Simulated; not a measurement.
Consider the ligand exchange at a Ga–Se bond: `[CH3][GaH][Se]C` + `OCF` → `[CH3][GaH][O]CF` + `C[SeH]`.

Isolated molecules relaxed with PBE0-D4/def2-TZVP; ΔE leaves out vibrations. CBS: MP2 limit from def2 TZ/QZ plus the TZ coupled-cluster correction, frozen cores. DFT in def2-TZVPP. B3LYP here is the variant with VWN-RPA as its local correlation; programs differ in this. For Ga, Se outer-core shells are correlated without core-valence functions, which leaves a few kJ/mol of doubt a bond. Scalar relativity is left out up to krypton. One conformer a species, not always the lowest.

```
             level  ΔE (kcal/mol)  difference from CCSD(T)/CBS
           ωB97X-V            7.5                         -2.1
           ωB97M-V            8.3                         -1.3
            B2PLYP            8.0                         -1.6
            r2SCAN            8.9                         -0.7
             B3LYP            8.0                         -1.6
    MP2/def2-TZVPP            9.1                         -0.5
CCSD(T)/def2-TZVPP            8.3                         -1.3
    MP2/def2-QZVPP            9.7                          0.1
      HF/CBS(def2)            7.3                         -2.3
     MP2/CBS(def2)           10.4                          0.8
       CCSD(T)/CBS            9.6                            0
```

Largest T1 diagnostic among the species: 0.013.

CCSD(T)/CBS has its own doubt, a few kJ/mol and more with outer-core shells, so smaller differences from it don't rank the levels.

Wall times of runs on species here (6 to 11 atoms): PBE0-D4/def2-TZVPP single point (4 runs), 0.9 to 4.3 s each; wB97X-V/def2-TZVPP single point (4 runs), 2.6 to 11 s each; MP2/def2-QZVPP single point (4 runs), 4.3 to 33 s each; CCSD(T)/def2-TZVPP single point (4 runs), 7.5 s to 5.4 min each. They ran on 2 to 4 threads of Arm Neoverse V1 or Arm Neoverse V2 (where recorded). Some hosts were shared, and the program was a development build.
